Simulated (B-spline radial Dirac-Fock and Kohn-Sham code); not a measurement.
## How the binding energies of Cd²⁺ add up

System: cadmium as Cd²⁺ in the configuration [Kr] 4d10, inside a Watson sphere of charge -2 and radius 2.4 Å (a model of the Madelung potential; inside it an electron's potential energy is raised by 12.0 eV); nuclear rms radius 4.6087 fm (A = 114).

The run's input, task.json:

```json
{"items": [{
  "Z": 48,
  "q": 2,
  "cfg": [[1, 0, 2], [2, 0, 2], [2, 1, 6], [3, 0, 2], [3, 1, 6], [3, 2, 10], [4, 0, 2], [4, 1, 6], [4, 2, 10]],
  "A": 114,
  "rrms": 4.6087,
  "watson": [-2, 2.4],
  "do": ["binding"]
}]}
```

Run with: `python xray_run.py task.json out`

These are calculated numbers from a radial B-spline solver; the model is multi-electron Dirac-Fock with separately optimised hole states, Breit and Lamb-shift corrections added in first order. Correlation energy is missing from these numbers. Energies are counted from the vacuum level.

All terms are in eV, carry their sign (relaxation lowers the binding energy) and add up to the binding energy; ⟨r⟩ is the mean radius of the orbital in the initial state.

```
subshell  −ε (Koopmans)  relaxation   Gaunt  retardation     QED  binding energy  ⟨r⟩ (bohr)
      1s        26873.9      -63.67  -60.51         4.73  -28.20         26726.3       0.030
      2s         4082.7      -33.92   -5.33         0.29   -3.44               ?       0.131
   2p1/2         3789.4      -37.20   -9.64         1.07    0.28          3743.9       0.111
   2p3/2         3596.0      -36.15   -6.90         1.25   -0.10          3554.1       0.116
      3s          804.2      -14.04   -0.70         0.02   -0.68           788.8       0.356
   3p1/2          685.5      -14.44   -1.39         0.15    0.05           669.8       0.348
   3p3/2          649.8      -14.01   -0.90         0.18   -0.02           635.1       0.359
   3d3/2          441.8      -15.31   -0.35         0.01    0.06           426.2       0.332
   3d5/2          434.7      -15.12   -0.14         0.01    0.04           419.5       0.335
      4s          135.5       -3.75   -0.10         0.00   -0.13           131.5       0.887
   4p1/2          95.55       -3.31   -0.20         0.02    0.01           92.07       0.947
   4p3/2          89.45       -3.08   -0.11         0.03    0.00           86.28       0.975
   4d3/2          26.55       -2.03   -0.01         0.00    0.01           24.52       1.230
   4d5/2          25.75       -1.95    0.02         0.00    0.00           23.82       1.248
```

Q: Which binding energy belongs in the row of 2s?

A: 4040.3 eV, the sum of the terms in that row (to rounding).

For the deepest level, K (1s), the Breit terms make up -0.209 % of the binding energy, QED -0.106 % and orbital relaxation -0.238 %.

Spin-orbit splittings: 2p 189.8 eV, 3p 34.72 eV, 3d 6.76 eV, 4p 5.79 eV, 4d 0.70 eV.
